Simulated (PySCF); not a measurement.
**At⁸⁴⁺ (astatine, charge +84) across methods**

1s1, 2S determinant. Computed with PySCF 2.14 in an even-tempered Gaussian basis (16 s from 290 bohr⁻², ratio 2.2; 7 p from 430 bohr⁻², ratio 2.4; 4 d from 1300 bohr⁻², ratio 2.4; 3 f from 1900 bohr⁻², ratio 2.4; 3 g from 2900 bohr⁻², ratio 2.4), with scalar relativity by spin-free X2C-1e.

```csv
method,E (hartree),mean ε 1s α (eV),Σ⟨r²⟩ (bohr²),⟨S²⟩
PBE0,-4046.12,-109593.0,0.0002877,0.750
LDA,-4041.48,-109318.3,0.0002882,0.750
PBE,-4046.27,-109427.7,0.0002878,0.750
UHF,-4045.68513,-110088.7,0.0002874,0.750
BP86,-4046.74,-109438.0,0.0002877,0.750
r2SCAN,-4046.31,-109498.7,0.0002876,0.750
```

(1) Estimate the same row for PW91.

For one electron the Hartree and exchange-correlation energies should cancel; what remains is the self-interaction error.

## Answers

(1) E (hartree) = -4046.37; mean ε 1s α (eV) = -109433.6; Σ⟨r²⟩ (bohr²) = 0.0002878; ⟨S²⟩ = 0.750.
